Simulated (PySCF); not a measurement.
H₄FNO₂Si (SMILES N[Si](O)(O)F), singlet, at a GFN2-xTB geometry.

Here is a job for PySCF.
```python
from pyscf import gto, scf, dft, solvent

mol = gto.M(
    atom='''
N    -1.625795   -0.392236    0.323894
Si    0.006783   -0.015846   -0.026678
O     0.151600    1.191189   -1.093950
O     0.875614   -1.266958   -0.558058
F     0.621242    0.481001    1.379920
H    -1.801612   -0.959299    1.136504
H    -2.214642   -0.693528   -0.434251
H    -0.266574    2.027083   -0.909866
H     1.759543   -1.129614   -0.889373
''',
    basis='6-31g',
    charge=0,
    spin=0,
    verbose=4,
)

mf = dft.RKS(mol)
mf.xc = 'pbe0'
mf = mf.PCM()
mf.with_solvent.method = 'C-PCM'
mf.with_solvent.eps = 35.688
mf.kernel()
```

Problem. What is the computed dipole moment (PBE0/6-31G, C-PCM(acetonitrile) (PySCF))?

Solution. 1.71 D

Problem. Give the nuclear repulsion energy at the level PBE0/6-31G, C-PCM(acetonitrile).

Solution. 267.5326 Eh

Problem. Predict the Mulliken (on the basis functions themselves) charges in atom order from PBE0/6-31G, C-PCM(acetonitrile).

Solution. N1 -1.03, Si2 1.46, O3 -0.83, O4 -0.82, F5 -0.48, H6 0.38, H7 0.38, H8 0.47, H9 0.47

Problem. Estimate the total energy that PBE0/6-31G, C-PCM(acetonitrile) returns for this input.

Solution. -596.5213 Eh
